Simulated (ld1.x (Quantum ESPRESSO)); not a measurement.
At: RRKJ pseudisation with PBE, scalar-relativistic reference atom.

At, norm-conserving RRKJ (Kleinman–Bylander form), made with ld1.x (Quantum ESPRESSO) 7.5 (PBE, scalar-relativistic). Core [Xe] 4f14, reference 5d10 6s2 6p4 (charge +1). Waves: 6s (bound): rc 1.60 bohr; 6p (bound): rc 1.60 bohr; 5d (bound): rc 1.40 bohr. Local part: the d channel. Core correction: Bessel-smoothed model core, default radius (core density twice the valence density). rho0 = 0.02.

All-electron outer shells of the reference configuration (PBE, scalar-relativistic, ld1.x):

| shell | level (eV) | outermost node (bohr) | outermost maximum (bohr) |
| --- | --- | --- | --- |
| 5p | -125.83 | 0.46 | 0.82 |
| 5d | -48.58 | 0.49 | 0.97 |
| 6s | -27.87 | 0.93 | 1.70 |
| 6p | -14.47 | 1.07 | 2.13 |

Task: Estimate the cutoffs (Ry, on a coarse ladder) from which the occupation-weighted sum of valence levels, in a spherical-Bessel basis at the reference potential, stays within 10 and 1 mRy of its value at 400 Ry.

Result: 70 Ry and 110 Ry.

Task: What does a ghost test show?

Result: Ghost states, extra bound levels that the all-electron valence spectrum of the same l lacks: s at -130.6 eV, p at -33.9 eV. A true bound ghost makes a file unfit for plane-wave use.

Task: Which valence shell sets the plane-wave cutoff?

Result: 5d: its level needs 70 Ry to come within 1 mRy, against 50 Ry for 6s.

Task: Tests: 5d10 6s2 6p5; 5d10 6s2 6p3; 5d10 6s2 6p2; 5d10 6s2 6p4.5; 5d10 6s1 6p6; 5d10 6s2 6p5.3; 5d10 6s1 6p5. Which has the largest error in its energy relative to the reference configuration, and how large is it?

Result: 5d10 6s2 6p2, with -72 meV (all-electron minus pseudo) on +46.33 eV.

Cost: the run behind this needed 1.4 s of wall time on one thread (processor not recorded).
